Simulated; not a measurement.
Species: As. Configuration: [Ar] 3d10 4s2 4p3.

Method: scalar-relativistic Kohn-Sham, r2SCAN, spin-polarised, spherical densities, finite nucleus; open shells are filled with parallel spins first; meta-GGA in the generalised Kohn-Sham scheme; Fermi nuclear charge, rms radius 4.0968 fm; computed with a radial shooting solver on a logarithmic mesh with Libxc functionals.

Energy parts (eV):
part                       energy
total                  -61531.681
kinetic                 62718.009
electron-nucleus      -148324.780
Hartree                 26362.180
exchange-correlation    -2287.090

Orbitals (lengths in bohr, moments of r in powers of bohr; <r^-3> diverges for s and p1/2; r(max) is where P^2 peaks):
orbital  occ.  eigenvalue (eV)   r(max)      <r>  <r^-3>
1s up       1        -11751.30  0.02974  0.04551       -
1s down     1        -11751.12  0.02974  0.04550       -
2s up       1        -1499.078   0.1699   0.2025       -
2s down     1        -1499.065   0.1699   0.2025       -
2p up       3        -1312.414   0.1364   0.1772    1107
2p down     3        -1312.294   0.1364   0.1772    1107
3s up       1        -195.3882   0.5209   0.5971       -
3s down     1        -195.2473   0.5211   0.5973       -
3p up       3        -136.9097   0.5208   0.6166   153.0
3p down     3        -136.7420   0.5211   0.6165   152.9
3d up       5         -41.2590   0.4791   0.6802   16.81
3d down     5         -40.9695   0.4790   0.6748   16.92
4s up       1         -16.0278    1.632    1.959       -
4s down     1         -12.9202    1.611    1.936       -
4p up       3          -6.3102    1.984    2.485   8.467
4p down     0          -2.9472    1.931    2.442   9.082

The highest occupied level is 4p up at -6.310 eV. Summed over all electrons, <r^2> = 40.12 bohr^2, which gives a Langevin (diamagnetic) susceptibility term of -31.8 x 10^-6 cm^3/mol. For comparison, the ionisation energy in NIST's Atomic Spectra Database is 9.789 eV (measured). In exact Kohn-Sham theory the highest level is minus the ionisation energy, but local and semilocal functionals leave it too shallow, through self-interaction and a potential that decays too fast; potentials with the right tail come closer. The electron density at the nucleus is 3.597e+04 e/bohr^3 (large components only). The spin density at the nucleus is -1.093 e/bohr^3 (1s -0.327, 2s 0.195, 3s 0.370, 4s -1.331). The density falls to 0.001 e/bohr^3 at r = 4.33 bohr.

Cost: the calculation behind this took 0.26 s of wall time on one thread (processor not recorded).
